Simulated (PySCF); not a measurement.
Job file and geometry (Å, from GFN2-xTB) of an NMR shielding run on SMILES [SiH3]OC1=CC[C@H](Br)C1, C5H9BrOSi, GIAO PBE0/pcSseg-1 NMR shielding, non-relativistic, gas phase in PySCF; density fitting, a coarse starting grid and PySCF grid level 2 are the driver's defaults:

```
$ OMP_NUM_THREADS=1 python probes_run.py task.json out

{"job": {"kind": "nmr", "xc": "PBE0", "basis": "pcSseg-1"}, "charge": 0, "multiplicity": 1}
Si     2.908193    -0.395272    -0.364702
O      1.660784     0.652486    -0.335153
C      0.332212     0.507326    -0.331791
C     -0.565033     1.484244    -0.233247
C     -1.964319     0.944594    -0.294414
C     -1.768518    -0.554809    -0.055312
Br    -1.974158    -0.948857     1.863746
C     -0.331594    -0.840795    -0.480397
H      4.001386     0.559353    -0.383655
H      2.831812    -1.234975    -1.563948
H      2.891623    -1.261849     0.814975
H     -0.353972     2.532033    -0.135404
H     -2.626418     1.407299     0.438143
H     -2.399414     1.109267    -1.286797
H     -2.510140    -1.181817    -0.548142
H      0.156615    -1.608537     0.120072
H     -0.296059    -1.157664    -1.527978
```

Question: What does the program print?

Answer: 
```
coarse grid: 67072 points
cycle   1  E = -3133.6802866157  dE = -5.473e-02  |g| = 9.257e-01  |ddm| = 3.882e+00
cycle   2  E = -3133.6074261812  dE =  7.286e-02  |g| = 9.659e-01  |ddm| = 1.383e+00
cycle   3  E = -3133.7581025873  dE = -1.507e-01  |g| = 2.573e-01  |ddm| = 1.055e+00
cycle   4  E = -3133.7683424575  dE = -1.024e-02  |g| = 6.301e-02  |ddm| = 2.102e-01
cycle   5  E = -3133.7690011038  dE = -6.586e-04  |g| = 2.449e-02  |ddm| = 7.172e-02
cycle   6  E = -3133.7691432552  dE = -1.422e-04  |g| = 6.215e-03  |ddm| = 2.620e-02
cycle   7  E = -3133.7691520533  dE = -8.798e-06  |g| = 1.394e-03  |ddm| = 6.715e-03
final grid: 140600 points
cycle   8  E = -3133.7691613578  dE =  3.900e-07  |g| = 1.934e-03  |ddm| = 4.310e-03
cycle   9  E = -3133.7691600106  dE =  1.347e-06  |g| = 3.020e-03  |ddm| = 4.944e-03
cycle  10  E = -3133.7691623046  dE = -2.294e-06  |g| = 3.063e-04  |ddm| = 2.988e-03
cycle  11  E = -3133.7691623268  dE = -2.224e-08  |g| = 5.349e-05  |ddm| = 3.039e-04
cycle  12  E = -3133.7691623273  dE = -4.911e-10  |g| = 1.323e-05  |ddm| = 4.993e-05
converged SCF energy = -3133.7691623273

GIAO shielding tensors (ppm)
atom      isotropic    diamagn.    paramagn.     s11        s22        s33       span
  0 Si     389.904     879.200    -489.297    349.154    360.377    460.180    111.027
  1 O      248.929     395.103    -146.174    138.443    260.952    347.392    208.949
  2 C       27.985     251.595    -223.610    -70.024     68.042     85.936    155.960
  3 C       79.394     253.572    -174.178    -12.551    104.887    145.845    158.396
  4 C      140.924     248.208    -107.284    122.399    137.377    162.996     40.597
  5 C      125.389     246.742    -121.353    100.517    128.293    147.356     46.839
  6 Br    2031.700    3123.313   -1091.613   1154.473   1926.662   3013.965   1859.492
  7 C      140.023     249.802    -109.779    118.834    140.017    161.217     42.383
  8 H       26.768      28.408      -1.639     22.858     25.200     32.248      9.391
  9 H       26.673      28.855      -2.182     23.323     25.261     31.435      8.113
 10 H       26.538      29.086      -2.547     23.014     25.681     30.920      7.907
 11 H       26.742      31.569      -4.827     23.836     25.861     30.529      6.693
 12 H       28.864      29.611      -0.746     23.907     28.510     34.176     10.268
 13 H       28.568      29.025      -0.457     24.241     26.144     35.319     11.078
 14 H       27.182      29.937      -2.755     21.380     26.105     34.061     12.681
 15 H       29.158      31.278      -2.120     24.330     29.592     33.551      9.221
 16 H       28.571      30.620      -2.049     24.270     27.000     34.443     10.173
```

Relativistic effects, spin–orbit coupling among them, are left out; they matter for Br and for the light atoms bonded to it.

Size and cost of the density-fitted run: 212 basis functions, 71 s wall time on 1 thread of an Arm Neoverse N1, shared host; peak memory 1 GiB.
